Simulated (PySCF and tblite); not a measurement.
Results of a calculation; reference values are marked as such.
Barrier and rate of a rotation

System: C₅H₄BF₃, numbered as in [F:1][B:2]([F:3])/[CH:4]=[CH:5]\[C@H:6]1[CH:7]=[C:8]1[F:9].

Motion: rotation about the B2–C4 bond (torsion F1–B2–C4–C5 from 0° to 180°, rising). The path came from a restrained scan, a climbing-image band and a saddle search at GFN2-xTB; energies are BP86/pcSseg-1 + D3(BJ)//GFN2-xTB, thermal terms GFN2-xTB. Rates follow Eyring's equation with the number of equivalent paths and no tunnelling. Shieldings: GIAO at the same DFT level; methyl-like tops are averaged, other torsions stay as in the two minima; line shapes leave out couplings. (PySCF 2.14 with density fitting, tblite 0.8.)

```json
{"point": "start", "symmetry": "C1", "E(GFN2) kcal/mol": "0.0", "E(DFT) kcal/mol": "0.0", "ZPE change kcal/mol": "0.00", "lowest mode cm⁻¹": "39", "dipole D": "2.54"}
{"point": "saddle", "symmetry": "C1", "E(GFN2) kcal/mol": "3.8", "E(DFT) kcal/mol": "5.3", "ZPE change kcal/mol": "-0.39", "lowest mode cm⁻¹": "56i", "dipole D": "2.01"}
{"point": "end", "symmetry": "C1", "E(GFN2) kcal/mol": "0.0", "E(DFT) kcal/mol": "0.0", "ZPE change kcal/mol": "0.00", "lowest mode cm⁻¹": "39", "dipole D": "2.54"}
```

```
Electronic barrier                                      : 5.3 kcal/mol
Barrier with zero-point energy                          : 4.9 kcal/mol
ΔH‡ (298 K)                                             : 4.4 kcal/mol
ΔS‡ (298 K, symmetry apart)                             : -3.1 cal/(mol K)
Paths                                                   : 2 equivalent paths
End point                                               : the same structure with atoms interchanged, or its mirror image
Mean lifetime of the start against this motion at 298 K : 650 ps
Cost                                                    : 51 s on 1 thread of Arm Neoverse V2 (shared host) (rough), peak memory 0.66 GiB, launched as `OMP_NUM_THREADS=1 python ens_run.py task.json out`
```

| T/K | ΔG‡ kcal/mol | k s⁻¹ |
| --- | --- | --- |
| 150 | 5.0 | 3.3×10⁵ |
| 200 | 5.1 | 2.3×10⁷ |
| 250 | 5.2 | 2.9×10⁸ |
| 298 | 5.3 | 1.5×10⁹ |
| 350 | 5.5 | 5.6×10⁹ |
| 400 | 5.6 | 1.4×10¹⁰ |
| 500 | 6.0 | 5.2×10¹⁰ |

ΔG and ΔG‡ leave out symmetry numbers and mirror images; rates count paths: 2 out.

Sites that the motion interchanges:

```json
{"nucleus": "¹⁹F", "site": "F1", "ppm": "-105.2", "scale": "δ against CFCl3"}
{"nucleus": "¹⁹F", "site": "F3", "ppm": "-89.8", "scale": "δ against CFCl3"}
```

```
nucleus    sites  ¹H MHz  spread Hz  coalescence K  k there s⁻¹
    ¹⁹F  F1 / F3      60        868            115         1940
    ¹⁹F  F1 / F3      80       1157            117         2620
    ¹⁹F  F1 / F3     900      13015            131      2.9×10⁴
```

Coalescence temperatures outside 150 to 500 K extrapolate the thermal terms and ignore freezing or boiling of a solvent.

Unscaled ¹⁹F shifts at such levels can be off by tens of ppm; differences are more reliable.
